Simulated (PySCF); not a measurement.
Species: Cu(SMe2)(SeMe), C3H9CuSSe (singlet state).
Structure used (PBE0-D3(BJ)/def2-SVP), in Å, numbered top down from 1:
```xyz
15
C3H9CuSSe angstrom
Cu    -0.0383    0.1161   -0.7064
S     -0.0870    0.0383    1.5145
C      1.6321   -0.2869    1.9685
C     -0.8434   -1.5635    1.8749
H      2.0367   -1.1355    1.4006
H      1.7031   -0.4765    3.0491
H      2.2025    0.6179    1.7202
H     -0.3496   -2.3686    1.3141
H     -0.8003   -1.7612    2.9555
H     -1.8932   -1.4960    1.5610
Se     0.0913    0.0836   -2.9517
C     -0.7959    1.7954   -3.3417
H     -1.8317    1.8030   -2.9769
H     -0.8110    1.9172   -4.4340
H     -0.2480    2.6406   -2.9036
```

The closed-shell ground state was solved at several levels (PySCF, density fitting, gas phase). Relativistic effects, spin–orbit coupling among them, are left out although an element past zinc is present.

```
                          level  basis functions  total energy (Eh)  HOMO (eV)  LUMO (eV)  gap (eV)  dipole (D)
  PBE/pcSseg-1 (pcSseg-2 on Cu)              234         -4558.8852      -3.86      -1.09      2.77        6.56
B3LYP/pcSseg-1 (pcSseg-2 on Cu)              234         -4559.9309      -4.62      -0.42      4.20        7.08
 PBE0/pcSseg-1 (pcSseg-2 on Cu)              234         -4558.9915      -4.86      -0.21      4.65        7.29
```

Question: What might wB97X-D/def2-SVPD (234 basis functions) give for the same quantities?

Answer: Total energy -4559.4037 Eh, HOMO -6.78 eV, LUMO 1.06 eV, gap 7.84 eV, dipole 7.62 D.

Question: Over all these levels, which gives the widest orbital gap and which the narrowest?

Answer: wB97X-D/def2-SVPD (range-separated hybrid) has the widest, 7.84 eV, and PBE/pcSseg-1 (pcSseg-2 on Cu) (GGA) the narrowest, 2.77 eV. Functional and basis both differ between the two, so the spread mixes both effects.

Question: In the pcSseg-1 (pcSseg-2 on Cu) basis, how does the gap go with the fixed share of exact exchange?

Answer: PBE (0 %) 2.77 eV; B3LYP (20 %) 4.20 eV; PBE0 (25 %) 4.65 eV. Each rise in the share widens the gap here.

Question: How far do the dipole and the HOMO energy spread over the levels?

Answer: The dipole runs from 6.56 to 7.62 D (mean 7.14 D) and the HOMO from -6.78 to -3.86 eV.

wB97X-D is run here without its empirical dispersion term; that term would change no orbital, density or response property at a fixed geometry.

Wall-clock times with 15 atoms in the input: B3LYP/pcSseg-1 Cu:pcSseg-2 NMR shielding, 54 s; PBE/pcSseg-1 Cu:pcSseg-2 NMR shielding, 75 s; PBE0/pcSseg-1 Cu:pcSseg-2 NMR shielding, 78 s; TDDFT wB97X-D/def2-SVPD, 2.2 min. They ran on one thread of Arm Neoverse V1. Each time covers all that its run computed. The hosts were shared, so the times are rough.
